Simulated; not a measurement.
Reactions of `[OH][Ge]([F])([F])[Cl]`.

Calculated with an electronic-structure code (gas phase, PBE0-D4/def2-TZVP geometries, no zero-point term in ΔE). CBS: MP2 limit from def2 TZ/QZ plus the TZ coupled-cluster correction, frozen cores. This one scheme is used for every species, atoms too. For atomizations the MP2-based limit and the directly extrapolated one differ by several kJ/mol either way, and by 10 to 25 for some Ge, Se and Sn compounds, so smaller differences from it don't rank the levels. DFT in def2-TZVPP. B3LYP here is the variant with VWN-RPA as its local correlation; programs differ in this. Open shells (•) are unrestricted, without spin–orbit coupling. Spin–orbit coupling would lower the free atoms: a little for Cl, F, O; clearly for Ge. For Ga, Ge outer-core shells are correlated without core-valence functions, so the limit isn't a true one: a few kJ/mol of doubt a bond, and 10 to 20 or more in all where bonds break to atoms. Scalar relativity is left out up to krypton. Each species was taken in one conformer, which may not be the lowest.

| reaction | PBE-D4 (kJ/mol) | B3LYP-D4 (kJ/mol) | CCSD(T)/CBS(def2) (kJ/mol) |
| --- | --- | --- | --- |
| `[OH][Ge]([F])([F])[Cl]` + `N#[C][Ga]([Cl])[Cl]` → `N#[C][Ge]([F])([F])[Cl]` + `[OH][Ga]([Cl])[Cl]` | 14 | 18 | 19 |
| `[OH][Ge]([F])([F])[Cl]` + `C#N` → `N#[C][Ge]([F])([F])[Cl]` + H₂O | 39 | 44 | 42 |
| `[OH][Ge]([F])([F])[Cl]` + `CCBO` → `[CH3][Ge]([OH])([F])[F]` + `OBCCl` | 46 | 49 | 48 |
| `[OH][Ge]([F])([F])[Cl]` + SiH₄ → `[OH][Ge]([F])([F])[SiH3]` + HCl | 28 | 36 | 38 |
| `[OH][Ge]([F])([F])[Cl]` → Cl• + 2 F• + Ge• + H• + O• | 2204 | 2111 | 2174 |

Largest T1 diagnostic: 0.014, for `C#N`.

Wall times of runs on species here (2 to 11 atoms): PBE-D4/def2-TZVPP single point (12 runs), 0.25 to 6.5 s each; B3LYP-D4/def2-TZVPP single point (12 runs), 0.25 to 9.5 s each; PBE0-D4/def2-TZVP relaxation (12 runs), 0.65 to 51 s each; PBE0-D4/def2-TZVP vibrational analysis (12 runs), 0.8 s to 4 min each. They ran on 2 to 4 threads of various Arm Neoverse and Intel Xeon processors (where recorded). Some hosts were shared, so the times are rough. The program was a development build.
